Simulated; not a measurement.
All-electron atom: neutral bohrium in [Rn] 5f14 6d5 7s2.

All-electron calculation, Dirac Kohn-Sham, PBEsol, spin-unpolarised, spherical densities, finite nucleus; open shells fill j = l - 1/2 first; Fermi nuclear charge, rms radius 5.97 fm (estimated from 0.836 A^(1/3) + 0.57 fm). Program: a radial shooting solver on a logarithmic mesh with Libxc functionals.

Energy parts (hartree):
part                        energy
total                  -41783.2692
kinetic                 56840.1159
electron-nucleus      -113139.2104
Hartree                 15146.9697
exchange-correlation     -631.1444

Orbitals (lengths in bohr, moments of r in powers of bohr):
orbital  occ.  eigenvalue (hartree)   <1/r>  small-component weight
1s1/2       2             -6217.776   166.1                1.83e-01
2s1/2       2             -1235.594   43.77                4.47e-02
2p1/2       2             -1201.152   44.10                4.52e-02
2p3/2       4             -892.9699   27.21                3.52e-02
3s1/2       2             -326.4411   15.53                1.56e-02
3p1/2       2             -309.8608   15.52                1.57e-02
3p3/2       4             -236.1413   11.02                1.27e-02
3d3/2       4             -210.0982   10.92                1.26e-02
3d5/2       6             -196.7864   10.19                1.20e-02
4s1/2       2             -90.49697   6.636                6.00e-03
4p1/2       2             -82.52808   6.548                5.92e-03
4p3/2       4             -61.91842   5.013                4.78e-03
4d3/2       4             -49.43869   4.845                4.56e-03
4d5/2       6             -45.95327   4.584                4.31e-03
4f5/2       6             -29.52433   4.362                3.97e-03
4f7/2       8             -28.51951   4.264                3.86e-03
5s1/2       2             -22.14374   3.049                2.20e-03
5p1/2       2             -18.68594   2.943                2.09e-03
5p3/2       4             -13.00907   2.346                1.64e-03
5d3/2       4              -7.96145   2.135                1.40e-03
5d5/2       6              -7.13935   2.027                1.31e-03
6s1/2       2              -3.52351   1.305                5.87e-04
6p1/2       2              -2.38279   1.186                4.95e-04
6p3/2       4              -1.36935  0.9253                3.29e-04
5f5/2       6              -1.35943   1.595                8.55e-04
5f7/2       8              -1.20938   1.550                8.17e-04
7s1/2       2              -0.26034  0.4368                7.18e-05
6d3/2       4              -0.18595  0.6153                1.44e-04
6d5/2       1              -0.12745  0.5576                1.18e-04

The highest occupied level is 6d5/2 at -3.468 eV. The density falls to 0.001 e/bohr^3 at r = 4.70 bohr.

The run behind this took 5.3 s on one thread (processor not recorded).
